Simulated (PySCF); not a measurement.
# Does the structure fit the spectrum?

A compound C6H13NOSi gives the data below (simulated from a calculation) and was assigned the structure `C=NC(=O)[C@@H]([SiH3])C(C)C`.

13C{1H} NMR (computed): δ 169.5 (C), 154.3 (CH2), 79.5 (CH2), 18.8 (CH3, 2C), 17.1 (CH).

1H NMR (500 MHz, computed): δ 7.91 (d, 1H), 7.10 (d, 1H), 4.75 (d, 2H), 4.04 (m, 1H), 3.94 (m, 1H), 1.17 (m, 1H), 1.10 (m, 6H).

[PySCF: shielding tensors at PBE0/pcSseg-1 (GIAO); GFN2-xTB structure; non-relativistic; single conformer; one averaged value for each set of equivalent atoms; no solvent model]

Chemical shifts δ = σref − σ; 1H (σref 31.72) and 13C (σref 186.93) vs TMS, all at this level.

Problem. Compare with the shifts computed for the proposed structure, pairing carbons in order of shift.

Solution. Structure with atom numbers: `[CH2:1]=[N:2][C:3](=[O:4])[C@@H:5]([SiH3:6])[CH:7]([CH3:8])[CH3:9]`; H(Xn) means a hydrogen on atom n.

| atom | computed for proposal | given list | difference |
| --- | --- | --- | --- |
| C3 | 185.2 | 169.5 | +15.7 |
| C1 | 144.9 | 154.3 | -9.4 |
| C5 | 46.7 | 79.5 | -32.8 |
| C7 | 34.2 | 18.8 | +15.4 |
| C8 | 26.0 | 18.8 | +7.2 |
| C9 | 24.4 | 17.1 | +7.3 |

The rms difference is 17.1 ppm and the largest -32.8 ppm at C5 (sp3 CH bonded to Si, α to a carbonyl). The proposal also would give 6 carbon signals, not 5. The carbon types in order of shift don't match either: C, CH2, CH, CH, CH3, CH3 for the proposal against C, CH2, CH2, CH3, CH3, CH in the data. The proposal doesn't fit.

Problem. Which isomer fits?

Solution. `C(N=C)(=C)O[SiH2]C(C)C`.

- Carbon types of the structure: 1 × C, 1 × CH, 2 × CH2, 2 × CH3, leaving 2 H on heteroatoms.
- δC 169.5: alkene carbon bearing oxygen; an sp2 carbon further deshielded by the attached heteroatom.
- δC 154.3: C=N carbon.
- δC 79.5: β carbon of an enol-ether or enamine type C=C; the O or N lone pair pushes π density onto this β carbon and shields it.
- δH 4.04, 3.94: hydrogen on a β carbon of an enol-ether or enamine type C=C; lone-pair donation from O or N shields it, upfield of ordinary alkene protons.

This is the structure that produced the data.

Shifts are as computed. Against solution values, carbons near 30 ppm lie about +3 ppm off and those near 130 ppm about +5 ppm. Of 1211 compounds with measured shifts, 218 miss one by over three times the rms of a fit or turn the order of signals round; such compounds aren't used in these exercises. No couplings were computed; multiplicities are counted from neighbouring protons, with m where these are inequivalent, close in shift, in a saturated or five-membered ring or joined by F or P, and br s for small geminal =CH2 splittings.

Time and hardware: of two timed runs behind this (PBE0/pcSseg-1 NMR shielding; inputs of 22 atoms), the shorter took 59 s of wall time and the longer 79 s, on one thread of Arm Neoverse V1 or Intel Xeon at 2.7 GHz. The hosts were shared with other jobs.
